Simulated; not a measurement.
Question: The mean radii <r> (bohr) of the occupied orbitals of an atom or ion are listed with their occupations. Method: Dirac Kohn-Sham, LDA (Slater exchange, Perdew-Wang correlation), spin-unpolarised, spherical densities, finite nucleus; Fermi nuclear charge, rms radius of each element as measured or else 0.836 A^(1/3) + 0.57 fm; computed with a radial shooting solver on a logarithmic mesh with Libxc functionals.

orbital  occ.      <r>
1s1/2       2  0.01089
2s1/2       2  0.04473
2p1/2       2  0.03524
2p3/2       4  0.04758
3s1/2       2   0.1177
3p1/2       2   0.1093
3p3/2       4   0.1313
3d3/2       4   0.1122
3d5/2       6   0.1184
4s1/2       2   0.2530
4p1/2       2   0.2489
4p3/2       4   0.2900
4d3/2       4   0.2822
4d5/2       6   0.2935
4f5/2       6   0.2738
4f7/2       8   0.2792
5s1/2       2   0.5063
5p1/2       2   0.5175
5p3/2       4   0.6018
5d3/2       4   0.6468
5d5/2       6   0.6741
6s1/2       2    1.083
6p1/2       2    1.179
6p3/2       4    1.430
5f5/2       6   0.8518
5f7/2       8   0.8756
6d3/2       3    1.957
6f5/2       2    6.205

Name the element and its charge. Open shells, if any, fill j = l - 1/2 first.

Answer: Z = 106, seaborgium, charge +1: Sg+ in [Rn] 5f14 6d3 6f2. The 1s radius gives Z: for a bare nucleus <r> = (2 gamma + 1)/(2Z) with gamma = sqrt(1 - (Z/c)^2), 0.0107 bohr for Z = 106, and screening makes it slightly larger (0.01089 here). The occupations add up to 105, and the charge is Z minus that.

The run behind this needed 0.33 s of wall time on one thread (processor not recorded).
